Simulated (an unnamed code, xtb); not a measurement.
One start relaxed at several levels (xtb for GFN2-xTB, else the unnamed code in def2-TZVP; the unnamed code runs restricted): C2H8OSi2 (intended: SMILES [SiH3][SiH]1COC1), positions of Si2 and C5 exchanged.

```xyz
13

Si    -0.3436     1.3891    -1.4668
Si    -0.8610    -0.8434     1.0459
C      1.2012    -0.4216     0.9621
O      0.2142    -0.6629     1.9361
C      0.0980    -0.5802    -0.5105
H     -1.5820     1.2842    -2.2525
H     -0.5095     2.4081    -0.4199
H      0.7715     1.7655    -2.3481
H      0.3126    -1.7897    -1.3181
H      1.9819    -1.2110     0.9863
H      1.6196     0.6017     1.0677
H     -1.2653    -1.8751     1.1181
H     -1.6375    -0.0644     1.1999
```
Charge 0, spin multiplicity 1.

Bonds are judged by distance (1.2 times the sum of covalent radii, 1.32 for bridging hydrogen, 1.5 where pieces are held stiffly; atoms across a flat four-ring of two O, N, S or halogen bridges, and doubly bridged s-block atoms, are not joined).

| level | first stationary point | lowering from it (kcal/mol) | final structure | point group | C–C bonds (Å) | C–O bonds (Å) | C–Si bonds (Å) | lowest mode (cm⁻¹) | rough cost (core-s, shared machine) |
|---|---|---|---|---|---|---|---|---|---|
| GFN2-xTB | minimum | 0.0 | [SiH3][C@H]1CO[SiH2]1 | C1 | 1.534 | 1.429 | 1.889 to 1.913 | 98 | - |
| PBE | minimum | 0.0 | [SiH3][C@H]1CO[SiH2]1 | C1 | 1.564 | 1.466 | 1.876 to 1.889 | 82 | 400 |
| PBE0 | minimum | 0.0 | [SiH3][C@H]1CO[SiH2]1 | C1 | ? | ? | ? | 87 | 700 |

**Question.** Estimate the withheld PBE0 entries.

**Answer.** 
- PBE0, C–C bonds (Å): 1.556
- PBE0, C–O bonds (Å): 1.445
- PBE0, C–Si bonds (Å): 1.864 to 1.876

PBE: The intended structure (SMILES [SiH3][SiH]1COC1) lies 33.5 kcal/mol higher at this level.
PBE0: The intended structure (SMILES [SiH3][SiH]1COC1) lies 36.7 kcal/mol higher at this level.
